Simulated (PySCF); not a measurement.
# Calculated NMR data

- coordinates at the GFN2-xTB level
- shieldings: GIAO PBE0/pcSseg-1
- program: PySCF 2.14.0 with density-fitted response routines
- gas phase, fast rotation and ring inversion assumed for equivalent nuclei, a single conformation, no relativistic terms

References, each an isolated molecule treated in the same way: TMS for ¹H, ¹³C. Splittings of carbon signals by F and P are missing where no couplings were computed. Where no couplings were computed, multiplicities follow the n + 1 count of equivalent neighbours, and m marks all less simple cases (inequivalent or close neighbours, rings, F or P nearby). Shifts are as computed. Against solution values, carbons near 30 ppm lie about +3 ppm off and those near 130 ppm about +5 ppm. Of 1211 compounds with measured shifts, 218 miss one by over three times the rms of a fit or turn the order of signals round; such compounds aren't used in these exercises.

**1.** `Fc1cccc(-n2ncc(F)n2)c1`, C$_{8}$H$_{5}$F$_{2}$N$_{3}$. ¹H NMR (400 MHz, computed): δ 8.37 (m, 1H), 8.26 (d, 1H), 7.77 (m, 1H), 7.50 (m, 1H), 7.29 (m, 1H). ¹³C{¹H} NMR (computed): δ 173.5, 173.2, 144.9, 136.4, 125.3, 120.6, 118.7, 110.9.

**2.** `C1C(N2[Si@@H](F)[SiH2]C2)C1`, C$_{4}$H$_{10}$FNSi$_{2}$. ¹H NMR (400 MHz, computed): δ 5.60 (m, 1H), 4.45 (m, 1H), 4.18 (m, 1H), 3.00 (m, 1H), 2.95 (m, 1H), 2.14 (m, 1H), 0.81 (m, 1H), 0.53 (m, 1H), 0.47 (m, 1H), 0.23 (m, 1H). ¹³C{¹H} NMR (computed): δ 37.2 (CH2), 37.0 (CH), 10.3 (CH2), 8.4 (CH2).

Of two timed runs behind this (PBE0/pcSseg-1 NMR shielding; inputs of 18 atoms), the shorter needed 53 s of wall time and the longer 74 s, on one thread of Arm Neoverse N1 or Arm Neoverse V1. The hosts were shared, so the times are rough.
